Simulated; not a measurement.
Values are calculated unless marked as measured or tabulated.
All-electron atom: the mendelevium ion Md94+ in [He] 2s2 2p3.

Code: a radial shooting solver on a logarithmic mesh with Libxc functionals. Model: non-relativistic Kohn-Sham, PBE, spin-polarised, spherical densities, point nucleus; open shells are filled with parallel spins first (spin-orbit coupling, left out, can overturn this in heavy ions); relativity is left out, which matters for an element this heavy.

Energy parts (hartree):
part                       energy
total                 -16140.8177
kinetic                16140.5890
electron-nucleus      -32712.1955
Hartree                  557.0523
exchange-correlation    -126.2636

Orbitals (lengths in bohr, moments of r in powers of bohr; r(max) is where P^2 peaks; r(90%) holds 90 % of the orbital's charge):
\begin{tabular}{lrrrrr}
orbital & occ. & eigenvalue (hartree) & r(90%) & r(max) & <r^4> \\ \hline
1s up & 1 & -4904.685 & 0.0265 & 0.009933 & 2.229e-07 \\
1s down & 1 & -4902.051 & 0.0265 & 0.009930 & 2.224e-07 \\
2s up & 1 & -1171.223 & 0.0927 & 0.05281 & 0.00003063 \\
2s down & 1 & -1166.960 & 0.0928 & 0.05288 & 0.00003085 \\
2p up & 3 & -1158.426 & 0.0818 & 0.04068 & 0.00001845 \\
2p down & 0 & -1153.093 & 0.0820 & 0.04075 & 0.00001863 \\
\end{tabular}

The highest occupied level is 2p up at -31522 eV. The electron density at the nucleus is 7.278e+05 e/bohr^3. Spin moment in Bohr magnetons: 3.

The run behind this took 0.06 s of wall time on one thread (processor not recorded).
